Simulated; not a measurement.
All-electron atom: Mc in [Rn] 5f14 6d10 7s2 7p(up 2.25, down 0.75) (fractional occupations, a model configuration). Method: scalar-relativistic Kohn-Sham, PBE, spin-polarised, spherical densities, point nucleus; computed with a radial shooting solver on a logarithmic mesh with Libxc functionals.

Normalised radial functions P(r) = r R(r), r in bohr:

r	7p up	7p down
0.001349	0.0032	0.0032
0.001858	0.0052	0.0052
0.002579	0.0083	0.0083
0.003552	0.0131	0.0130
0.004892	0.0202	0.0201
0.006736	0.0303	0.0302
0.009352	0.0439	0.0437
0.01288	0.0588	0.0585
0.01774	0.0705	0.0702
0.02462	0.0694	0.0691
0.0339	0.0427	0.0425
0.04669	-0.0142	-0.0141
0.0643	-0.0787	-0.0783
0.08926	-0.0904	-0.0900
0.1229	-0.0010	-0.0010
0.1693	0.1175	0.1170
0.235	0.0851	0.0847
0.3236	-0.1095	-0.1091
0.4457	-0.1682	-0.1674
0.6137	0.0727	0.0727
0.852	0.2834	0.2820
1.173	0.1112	0.1091
1.616	-0.2927	-0.2935
2.243	-0.5847	-0.5787
3.089	-0.5973	-0.5879
4.254	-0.4146	-0.4168
5.858	-0.1995	-0.2121
8.132	-0.0613	-0.0714
11.2	-0.0109	-0.0148

7p up: eigenvalue -4.556 eV, 5 radial nodes at r = 0.0436, 0.123, 0.273, 0.569, 1.29 bohr, <r> = 3.27 bohr, 90 % of the charge inside 4.91 bohr. 7p down: eigenvalue -3.733 eV, 5 radial nodes at r = 0.0436, 0.123, 0.273, 0.569, 1.29 bohr, <r> = 3.32 bohr, 90 % of the charge inside 5.06 bohr.

Cost: the calculation behind this took 0.47 s on one thread (processor not recorded).
